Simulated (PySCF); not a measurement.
AlH₆P, neutral, multiplicity 1. Atoms are numbered in the order given.

```xyz
8

Al     0.0000     0.0000     1.3769
H      1.3824    -0.7981     1.5593
H      0.0000     1.5962     1.5593
H     -1.3824    -0.7981     1.5593
P      0.0000     0.0000    -1.1379
H      1.0714     0.6186    -1.8363
H     -1.0714     0.6186    -1.8363
H      0.0000    -1.2371    -1.8363
```
Charge 0, spin multiplicity 1.

Geometry: PBE-D3(BJ)/def2-TZVP.

All values below come from TDA-PBE0/def2-SVPD (PySCF).

Vertical excitations; the highest root listed may be one member of a degenerate set. Isolated molecule, no solvent. State labels are in the subgroup Cs.

```csv
state,symmetry,energy (eV),λ (nm),f,main pairs
S1,A",6.39,194,0.000,HOMO→LUMO (degenerate set)
S2,A',6.39,194,0.000,HOMO−1→LUMO (degenerate set)
S3,A",6.42,193,0.000,"HOMO−1→LUMO+1 50 %, HOMO→LUMO+2 50 %"
S4,A",6.49,191,0.008,"HOMO→LUMO+2, HOMO−1→LUMO+1, HOMO→LUMO (degenerate set)"
S5,A',6.49,191,0.008,"HOMO→LUMO+1, HOMO−1→LUMO+2, HOMO−1→LUMO (degenerate set)"
S6,A',6.75,184,0.092,"HOMO−1→LUMO+2 43 %, HOMO→LUMO+1 43 %, HOMO−2→LUMO 10 %"
S7,A",7.17,173,0.066,HOMO→LUMO+3 (degenerate set)
S8,A',7.17,173,0.066,HOMO−1→LUMO+3 (degenerate set)
S9,A",7.44,167,0.003,HOMO−2→LUMO+1 (degenerate set)
S10,A',7.44,167,0.003,HOMO−2→LUMO+2 (degenerate set)
T1,A",5.97,208,0,HOMO→LUMO (degenerate set)
T2,A',5.97,208,0,HOMO−1→LUMO (degenerate set)
T3,A',5.98,207,0,"HOMO−1→LUMO+2 47 %, HOMO→LUMO+1 47 %"
T4,A',6.21,200,0,"HOMO−1→LUMO+2 36 %, HOMO→LUMO+1 36 %, HOMO−1→LUMO 16 %"
```
Triplets are in the Tamm–Dancoff approximation.
